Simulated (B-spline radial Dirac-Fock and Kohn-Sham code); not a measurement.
# The L3-M23M23 Auger spectrum of Md³⁺

System: Md³⁺ in the configuration [Rn] 5f12.

Level of theory: relaxed Dirac-Fock hole states (ΔSCF) with Breit and QED corrections and a finite nucleus; a radial finite-basis atomic code. The two-hole levels come from diagonalising the Coulomb interaction among the jj configurations; intensities are independent-particle Coulomb rates. Kinetic energies are from the vacuum level. No correlation. Open outer shells are spectators and are not coupled to the holes.

```
kinetic energy (eV)  J  leading jj holes (weight)  leading LS term (weight)  intensity (%)
             7175.0  0                M2M2 (1.00)                ³P0 (0.66)            0.0
             8639.3  2                M2M3 (1.00)                ¹D2 (0.67)           34.1
             8652.8  1                M2M3 (1.00)                ³P1 (1.00)           14.9
            10073.5  0                M3M3 (1.00)                ¹S0 (0.66)           12.1
            10101.1  2                M3M3 (1.00)                ³P2 (0.67)           38.9
```

The strongest line, by its leading LS label ³P2, lies at 10101.1 eV. The mean weight of the leading component is 1.00 in jj and 0.73 in LS coupling, so jj labels describe these levels better.

Values without a named source are computed, but for edge energies of neutral atoms, which are taken from tables.
